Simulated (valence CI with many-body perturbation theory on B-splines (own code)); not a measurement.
E1 line list for Rn79+

Level of theory: relativistic CI+MBPT: five valence electrons over a frozen Dirac-Fock core [He], radial functions for each j: 9 s, 9 p, 8 d, 6 f, 3 g, 1 h, with the one-electron correlation potential Σ1 (screened to all orders), the two-electron term Σ2, the three-electron term Σ3, Breit, model QED; selected single and double excitations, second order for the rest (own B-spline code, finite nucleus).

The last digits are not significant, and no measured levels were compared; by estimate large intervals hold to a few tenths of a per cent, small ones and those within an open d or f shell to about a per cent. Among the levels kept, up to 1200 cm⁻¹ of a level comes from second order outside the variational space, and about a tenth of that is noise between levels of different J, which matters for small intervals.

Lines 101 to 150 of 257 in falling wavelength, among levels below 1210.1 Ry, chosen from the strongest by gf and those to the six lowest levels. Wavelengths and rates use the calculated energies. Electric multipoles are in the length gauge, E1 and E2 with the static RPA response of the core. Weak lines are less certain than strong ones. Lines between different terms over intervals too small for the method are left out, as are lines whose strength nearly cancels. The highest levels of a list are the least certain.

Levels are named by their leading jj configuration (3d3/2^4 stands for four electrons in 3d with j = 3/2), which in mixed levels can hold well under half, so a name can repeat and another be missing. Letters in brackets count levels of one name in rising energy.

```tsv
λ vac (nm)	Upper	Lower	A (s⁻¹)	S (a.u.)
0.3677	(2s 2p1/2^2 2p3/2 3d3/2) J=5/2 [b]	(2s^2 2p1/2^2 3d3/2) J=3/2	5.09e+13	7.50e-03
0.3677	(2s 2p1/2^2 2p3/2 3p1/2) J=1/2	(2s^2 2p1/2^2 3p1/2) J=1/2	5.96e+13	2.93e-03
0.3677	(2s 2p1/2^2 2p3/2 3s) J=1/2	(2s^2 2p1/2^2 3s) J=1/2	5.92e+13	2.90e-03
0.3676	(2s 2p1/2^2 2p3/2 3p1/2) J=3/2 [b]	(2s^2 2p1/2^2 3p1/2) J=1/2	5.83e+13	5.72e-03
0.3665	(2s 2p1/2^2 2p3/2 3p3/2) J=3/2 [b]	(2s^2 2p1/2^2 3p3/2) J=3/2	5.66e+13	5.51e-03
0.3664	(2s 2p1/2^2 2p3/2 3d3/2) J=1/2 [b]	(2s^2 2p1/2^2 3d3/2) J=3/2	6.10e+13	2.96e-03
0.3664	(2s 2p1/2^2 2p3/2 3s) J=3/2 [b]	(2s^2 2p1/2^2 3s) J=1/2	5.49e+13	5.33e-03
0.3659	(2s 2p1/2^2 2p3/2 3p3/2) J=1/2 [b]	(2s^2 2p1/2^2 3p3/2) J=3/2	5.66e+13	2.74e-03
0.3636	(2s 2p1/2^2 2p3/2^2) J=1/2	(2s^2 2p1/2^2 2p3/2) J=3/2	4.72e+13	2.24e-03
0.3635	(2s 2p1/2^2 2p3/2^2) J=3/2	(2s^2 2p1/2^2 2p3/2) J=3/2	8.99e+13	8.53e-03
0.3617	(2s 2p1/2 2p3/2^3) J=3/2 [b]	(2s^2 2p1/2 2p3/2^2) J=5/2	7.55e+13	7.05e-03
0.3600	(2s 2p1/2 2p3/2^3) J=1/2	(2s^2 2p1/2 2p3/2^2) J=3/2	7.83e+13	3.61e-03
0.3594	(2s 2p1/2 2p3/2^3) J=3/2 [b]	(2s^2 2p1/2 2p3/2^2) J=3/2	3.69e+12	3.38e-04
0.3547	(2p1/2^2 2p3/2^3) J=3/2	(2s 2p1/2^2 2p3/2^2) J=5/2	2.40e+13	2.11e-03
0.2017	(2s 2p1/2 2p3/2^3) J=3/2 [a]	(2s^2 2p1/2^2 2p3/2) J=3/2	3.99e+10	6.46e-07
0.2003	(2s 2p1/2 2p3/2^3) J=5/2	(2s^2 2p1/2^2 2p3/2) J=3/2	4.72e+09	1.12e-07
0.1975	(2s 2p1/2 2p3/2^3) J=1/2	(2s^2 2p1/2^2 2p3/2) J=3/2	1.83e+11	1.39e-06
0.1973	(2s 2p1/2 2p3/2^3) J=3/2 [b]	(2s^2 2p1/2^2 2p3/2) J=3/2	1.03e+11	1.56e-06
0.1967	(2s 2p3/2^4) J=1/2	(2s^2 2p1/2 2p3/2^2) J=3/2	2.39e+11	1.80e-06
0.1443	(2s^2 2p1/2^2 3p1/2) J=1/2	(2s 2p1/2^2 2p3/2^2) J=1/2	6.32e+10	1.88e-07
0.1313	(2s^2 2p1/2^2 3p3/2) J=3/2	(2s 2p1/2^2 2p3/2^2) J=1/2	2.20e+10	9.83e-08
0.1295	(2s^2 2p1/2^2 3p3/2) J=3/2	(2s 2p1/2^2 2p3/2^2) J=5/2	1.24e+11	5.32e-07
0.1236	(2s^2 2p1/2^2 3d3/2) J=3/2	(2s^2 2p1/2 2p3/2^2) J=1/2	2.50e+10	9.32e-08
0.1224	(2s^2 2p1/2^2 3d3/2) J=3/2	(2s^2 2p1/2 2p3/2^2) J=3/2	5.90e+10	2.14e-07
0.1201	(2s^2 2p1/2^2 3d5/2) J=5/2	(2s^2 2p1/2 2p3/2^2) J=5/2	6.85e+09	3.52e-08
0.1083	(2s^2 2p1/2 2p3/2 3p1/2) J=3/2 [a]	(2s 2p1/2^2 2p3/2^2) J=1/2	1.01e+11	2.54e-07
0.1076	(2s^2 2p1/2 2p3/2 3p1/2) J=3/2 [b]	(2s 2p1/2^2 2p3/2^2) J=1/2	9.94e+11	2.45e-06
0.1070	(2s^2 2p1/2 2p3/2 3p1/2) J=3/2 [a]	(2s 2p1/2^2 2p3/2^2) J=5/2	5.00e+10	1.21e-07
0.1069	(2s^2 2p1/2 2p3/2 3p1/2) J=5/2	(2s 2p1/2^2 2p3/2^2) J=5/2	3.42e+11	1.24e-06
0.1064	(2s^2 2p1/2 2p3/2 3p1/2) J=3/2 [b]	(2s 2p1/2^2 2p3/2^2) J=5/2	1.26e+12	2.99e-06
0.1056	(2s 2p1/2^2 2p3/2 3s) J=3/2 [a]	(2s 2p1/2^2 2p3/2^2) J=1/2	1.64e+14	3.82e-04
0.1051	(2s^2 2p1/2 2p3/2 3s) J=3/2 [a]	(2s^2 2p1/2 2p3/2^2) J=1/2	1.33e+12	3.05e-06
0.1050	(2s^2 2p1/2 2p3/2 3s) J=1/2	(2s^2 2p1/2 2p3/2^2) J=1/2	1.70e+14	1.95e-04
0.1048	(2s 2p1/2^2 2p3/2 3s) J=1/2	(2s 2p1/2^2 2p3/2^2) J=3/2	4.12e+14	4.69e-04
0.1048	(2s^2 2p1/2 2p3/2 3s) J=3/2 [b]	(2s^2 2p1/2 2p3/2^2) J=1/2	1.69e+14	3.84e-04
0.1048	(2s 2p1/2^2 2p3/2 3s) J=1/2	(2s 2p1/2^2 2p3/2^2) J=1/2	1.76e+14	2.00e-04
0.1047	(2s 2p1/2^2 2p3/2 3s) J=3/2 [b]	(2s 2p1/2^2 2p3/2^2) J=3/2	2.17e+14	4.93e-04
0.1047	(2s 2p1/2^2 2p3/2 3s) J=3/2 [b]	(2s 2p1/2^2 2p3/2^2) J=1/2	2.50e+11	5.68e-07
0.1047	(2s 2p1/2^2 2p3/2 3s) J=5/2	(2s 2p1/2^2 2p3/2^2) J=5/2	2.36e+14	8.01e-04
0.1045	(2s^2 2p1/2^2 3s) J=1/2	(2s^2 2p1/2^2 2p3/2) J=3/2	4.95e+14	5.58e-04
0.1045	(2s^2 2p1/2 2p3/2 3s) J=3/2 [a]	(2s^2 2p1/2 2p3/2^2) J=5/2	4.59e+13	1.03e-04
0.1044	(2s 2p1/2^2 2p3/2 3s) J=3/2 [a]	(2s 2p1/2^2 2p3/2^2) J=5/2	3.74e+14	8.39e-04
0.1043	(2s^2 2p1/2 2p3/2 3s) J=5/2	(2s^2 2p1/2 2p3/2^2) J=5/2	2.36e+14	7.92e-04
0.1043	(2s^2 2p1/2 2p3/2 3s) J=3/2 [a]	(2s^2 2p1/2 2p3/2^2) J=3/2	2.10e+14	4.71e-04
0.1042	(2s^2 2p1/2 2p3/2 3s) J=3/2 [b]	(2s^2 2p1/2 2p3/2^2) J=5/2	3.57e+14	7.99e-04
0.1042	(2s^2 2p1/2 2p3/2 3s) J=1/2	(2s^2 2p1/2 2p3/2^2) J=3/2	4.17e+14	4.65e-04
0.1041	(2s^2 2p1/2 2p3/2 3s) J=5/2	(2s^2 2p1/2 2p3/2^2) J=3/2	1.66e+13	5.56e-05
0.1040	(2s^2 2p1/2 2p3/2 3s) J=3/2 [b]	(2s^2 2p1/2 2p3/2^2) J=3/2	6.20e+13	1.38e-04
0.1036	(2s 2p1/2^2 2p3/2 3s) J=3/2 [b]	(2s 2p1/2^2 2p3/2^2) J=5/2	3.55e+13	7.79e-05
0.1009	(2s^2 2p1/2 2p3/2 3p3/2) J=1/2 [a]	(2s 2p1/2^2 2p3/2^2) J=1/2	8.78e+11	8.90e-07
```

The calculation behind this took 2.5 min of wall time on one thread of Arm Neoverse V2. The host was shared, so the time is rough.
